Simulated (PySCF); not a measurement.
1,3-dioxetane-2-carbaldehyde (C3H4O3), SMILES C(C1OCO1)=O. Atoms are numbered in the order given.

```xyz
10

O     -2.4185     0.0383     0.0000
C     -1.2966    -0.3938     0.0000
C     -0.0501     0.4880     0.0000
O      0.8515     0.1097     1.0318
C      1.7532    -0.2751     0.0000
O      0.8515     0.1097    -1.0318
H     -1.0591    -1.4932     0.0000
H     -0.3287     1.5619     0.0000
H      2.6915     0.3153     0.0000
H      1.9809    -1.3598     0.0000
```
Charge 0, spin multiplicity 1.

The structure is a stationary point at r2SCAN-D4/def2-SVP. One conformer was computed; it need not be the lowest.

Two levels are set side by side: PBE/pcSseg-1 (PySCF) and KT2/pcSseg-1 (PySCF). GIAO shifts against H2O (¹⁷O), TMS (¹H), TMS (¹³C) at the same level; non-relativistic, no solvent, atoms listed together averaged. Differences are taken from unrounded values.

```csv
quantity,KT2,PBE,PBE minus KT2
δ(¹⁷O) of O1 (ppm),652.8,709.5,56.8
δ(¹³C) of C2 (ppm),186.2,198.8,12.7
δ(¹³C) of C3 (ppm),116.7,119.3,2.6
"δ(¹⁷O) of O4, O6 (ppm)",76.9,77.6,0.7
δ(¹³C) of C5 (ppm),116.1,118.6,2.5
δ(¹H) of H7 (ppm),10.07,10.41,0.34
δ(¹H) of H8 (ppm),5.89,5.87,-0.02
"δ(¹H) of H9, H10 (ppm)",6.91,6.96,0.05
```

Rough cost on one machine, each run with all the roots and properties that it gave: KT2 against PBE within a factor of 2.
